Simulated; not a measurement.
Relaxation path of O(SiH3)2 (start shape: bent 90; pre-relaxed with PBE0/def2-TZVP). Level of theory: frozen-core MP2/def2-TZVP, restricted as run.

```xyz
9

O     -0.0008     0.0000    -0.4788
Si     1.5729     0.0000    -0.0394
H      1.6999     0.0000     1.4426
H      2.2322    -1.2116    -0.5871
H      2.2322     1.2116    -0.5871
Si    -1.5728     0.0000    -0.0341
H     -2.4022     0.0000    -1.2631
H     -1.8807    -1.2094     0.7734
H     -1.8807     1.2094     0.7734
```
Charge 0, spin multiplicity 1.

Energy above the end point at the optimiser's evaluations (trial steps that it rejected included):

```
evaluation | kcal/mol
        1 | ############################## 0.14
        2 | ###### 0.03
        3 | ### 0.01
        4 | ### 0.01
        5 | # 0.01
        6 | # 0.00
        7 |  0.00
        8 |  0.00
        9 |  0.00
```

Distances along the way (Å):

| evaluation | Si6–H7 | Si2–H4 | Si2–H5 |
|---|---|---|---|
| 1 | 1.48 | 1.48 | 1.48 |
| 2 | 1.48 | 1.48 | 1.48 |
| 4 | 1.47 | 1.48 | 1.48 |
| 5 | 1.47 | 1.48 | 1.48 |
| 7 | 1.47 | 1.48 | 1.48 |
| 9 | 1.47 | 1.48 | 1.48 |

Outcome: the intended bonds are there, in a shape that is bent, 145°; first-order saddle, 51i cm⁻¹ (Cs). The symmetry of the start probably held the run here. Following the imaginary mode down leads 0.15 kcal/mol lower, to a minimum (same bonds, bent, 146°; Cs).
